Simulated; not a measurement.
Start from `C[SiH](F)N[SiH3]` and change one atom or group to get `C[SiH2][SiH](C)F`.

PBE0-D4/def2-TZVP geometries, multiplicity 1. Each molecule was computed in one conformer, which needn't be the lowest.

```tsv
property	`C[SiH](F)N[SiH3]`
LUMO energy (B3LYP/def2-TZVPP) / eV	-0.02
HOMO–LUMO gap (PBE0/def2-TZVPP) / eV	8.15
size of the dipole moment (ωB97M-V/def2-TZVPP) / D	1.54
HOMO energy (ωB97M-V/def2-TZVPP) / eV	-10.26
size of the dipole moment (PBE/def2-TZVPP) / D	1.49
HOMO energy (B3LYP/def2-TZVPP) / eV	-7.70
```

(1) Give the same properties after the change, and the shifts. (An estimate is asked.)

Results:

(1) Computed: 
```tsv
property	`C[SiH2][SiH](C)F`	shift
LUMO energy (B3LYP/def2-TZVPP) / eV	-0.30	-0.28
HOMO–LUMO gap (PBE0/def2-TZVPP) / eV	7.63	-0.52
size of the dipole moment (ωB97M-V/def2-TZVPP) / D	1.13	-0.41
HOMO energy (ωB97M-V/def2-TZVPP) / eV	-9.80	0.46
size of the dipole moment (PBE/def2-TZVPP) / D	1.06	-0.43
HOMO energy (B3LYP/def2-TZVPP) / eV	-7.56	0.14
```

With PBE0 the HOMO rises by 0.19 eV and the LUMO falls by 0.33 eV, so the gap narrows by about 0.52 eV. PBE moves the HOMO by 0.00 eV and ωB97M-V by 0.46 eV. Dipoles are sizes alone; their direction can turn.

B3LYP here is the variant with VWN-RPA as its local correlation; programs differ in this.

Positive LUMOs are unbound, so they and the gaps depend on the basis.

Wall times of runs on species here (13 to 14 atoms): PBE0-D4/def2-TZVPP single point (2 runs), 1.9 to 3.1 s each; B97M-V/def2-TZVPP single point, 4.7 s; wB97M-V/def2-TZVPP single point (2 runs), 6.5 to 12 s each; PBE0-D4/def2-TZVP relaxation (2 runs), 13 to 57 s each; PBE0-D4/def2-TZVP vibrational analysis, 1.8 min. They ran on 4 threads of AMD EPYC 9R45 or Arm Neoverse V2. The hosts were shared, so the times are rough. The program was a development build.
